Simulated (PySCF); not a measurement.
Two species compared at the same levels of theory.

First species: C5H5F3.
Atom-mapped SMILES: `[F:1]/[CH:2]=[C:3]([F:4])\[CH:5]=[CH:6]\[CH2:7][F:8]` (hydrogens: H9 on C2; H10 on C5; H11 on C6; H12, H13 on C7)

Second species: C4H6N2O2Si.
Atom-mapped SMILES: `[O:1]=[C:2]([OH:3])[c:4]1[cH:5][n:6][cH:7][n:8]1[SiH3:9]` (hydrogens: H10 on O3; H11 on C5; H12 on C7; H13, H14, H15 on Si9)

Levels: CAM-B3LYP/def2-SVPD for dipole moment, HOMO energy, LUMO energy, HOMO–LUMO gap, static isotropic polarisability and electronic spatial extent ⟨r²⟩ about the centre of nuclear charge; TDDFT CAM-B3LYP/def2-SVPD for lowest singlet excitation; TDA CAM-B3LYP/def2-SVPD for lowest triplet excitation (Tamm–Dancoff); GFN2-xTB for rotational constant A and rotational constant C. Geometries: GFN2-xTB. Each species is one conformer at its optimised geometry, gas phase, non-relativistic unless stated; the electronic structure was computed with PySCF and density fitting.

The conformers computed, where there is a choice (atom-mapped SMILES and torsion angles):
- `[F:1]/[CH:2]=[C:3]([F:4])\[CH:5]=[CH:6]\[CH2:7][F:8]`: C2–C3–C5–C6 180°, C5–C6–C7–F8 0°
- `[O:1]=[C:2]([OH:3])[c:4]1[cH:5][n:6][cH:7][n:8]1[SiH3:9]`: O1–C2–C4–C5 180°, H–O3–C2–O1 0°

Task: Which of the two has the higher S1 energy, and by how much?

Result: The first: 5.67 eV against 5.35 eV, a difference of 0.32 eV.

Task: Which of the two has the higher rotational constant C, and by how much?

Result: The second: 0.868 GHz against 0.792 GHz, a difference of 0.076 GHz.

Task: Which has the higher rotational constant A?

Result: The first: 3.333 GHz against 1.840 GHz, a difference of 1.493 GHz.

Task: Which of the two has the higher HOMO energy, and by how much?

Result: The first: -8.19 eV against -8.62 eV, a difference of 0.43 eV.

Task: Which of the two has the higher static isotropic polarisability, and by how much?

Result: The second: 91.2 au against 69.2 au, a difference of 22.0 au.

Task: Which has the higher dipole moment?

Result: The second: 2.02 D against 1.77 D, a difference of 0.25 D.

Task: Which of the two has the higher T1 energy, and by how much?

Result: The second: 3.63 eV against 3.09 eV, a difference of 0.54 eV.

Task: Which of the two has the higher LUMO energy, and by how much?

Result: The first: -0.17 eV against -0.46 eV, a difference of 0.29 eV.

On the first: The principal polarisabilities are 43.5, 57.3 and 106.8 au; their mean is the isotropic value. The vertical singlet–triplet gap S1 − T1 is 2.58 eV (TDDFT singlet less Tamm–Dancoff triplet; S1: HOMO→LUMO, weight 0.98; T1: HOMO→LUMO, weight 0.94).

On the second: The 8 singlets span 5.35 to 7.35 eV, and their oscillator strengths add up to 0.44. The principal polarisabilities are 60.0, 103.1 and 110.6 au; their mean is the isotropic value.

Run times: of two timed runs behind this (TDDFT CAM-B3LYP/def2-SVPD; inputs of 13 to 15 atoms), the shorter took 81 s of wall time and the longer 87 s, on one thread of Arm Neoverse N1 (where recorded). Some hosts were shared with other jobs, which can slow a run.
